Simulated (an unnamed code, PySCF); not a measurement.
Reaction R1 + R2 → P1, each structure at its B3LYP-D3(BJ)/def2-TZVP stationary point, reached from a drawn start (curvature not checked).
R1: C2H6O (SMILES COC), charge 0, multiplicity 1.
P1, C2H8O2 (SMILES COC.O) (charge 0, multiplicity 1):
```json
[
 {"atom": "C", "x (Å)": "1.1952", "y (Å)": "-0.1920", "z (Å)": "0.7227"},
 {"atom": "O", "x (Å)": "-0.0102", "y (Å)": "0.4536", "z (Å)": "0.3501"},
 {"atom": "C", "x (Å)": "-1.1631", "y (Å)": "-0.2614", "z (Å)": "0.7602"},
 {"atom": "H", "x (Å)": "1.2617", "y (Å)": "-1.1912", "z (Å)": "0.2777"},
 {"atom": "H", "x (Å)": "1.2691", "y (Å)": "-0.2806", "z (Å)": "1.8125"},
 {"atom": "H", "x (Å)": "2.0167", "y (Å)": "0.4187", "z (Å)": "0.3537"},
 {"atom": "H", "x (Å)": "-1.1853", "y (Å)": "-1.2629", "z (Å)": "0.3159"},
 {"atom": "H", "x (Å)": "-2.0305", "y (Å)": "0.3001", "z (Å)": "0.4191"},
 {"atom": "H", "x (Å)": "-1.1965", "y (Å)": "-0.3541", "z (Å)": "1.8517"},
 {"atom": "H", "x (Å)": "-0.0385", "y (Å)": "0.5814", "z (Å)": "-1.5187"},
 {"atom": "O", "x (Å)": "-0.0446", "y (Å)": "0.4525", "z (Å)": "-2.4831"},
 {"atom": "H", "x (Å)": "-0.0739", "y (Å)": "1.3359", "z (Å)": "-2.8618"}
]
```
R2: H2O (SMILES O), charge 0, multiplicity 1.

P less R. No zero-point or thermal terms. One arrangement of each flexible species, with no search for the lowest. No counterpoise correction.

Frozen-core correlation throughout.

Programs: unnamed code; PySCF for the D3/D4 terms. No computed number here is a measurement.

```
level                         reaction energy (meV)
----------------------------  ---------------------
HF/aug-cc-pVTZ                               -137.0
BLYP-D3(BJ)/def2-TZVPPD                      -256.4
B3LYP/def2-TZVPPD                            -200.6
B3LYP-D4/def2-TZVPPD                         -257.1
PBE0/def2-TZVPPD                             -217.3
PBE0-D4/def2-TZVPPD                          -251.5
BHLYP-D3(BJ)/def2-TZVPPD                          …
CAM-B3LYP-D3(BJ)/def2-TZVPPD                      …
SCS-MP2/aug-cc-pVQZ                               …
```

### Question
Complete the blanks.

### Answer

- BHLYP-D3(BJ)/def2-TZVPPD, reaction energy (meV): -265.2
- CAM-B3LYP-D3(BJ)/def2-TZVPPD, reaction energy (meV): -275.6
- SCS-MP2/aug-cc-pVQZ, reaction energy (meV): -240.5
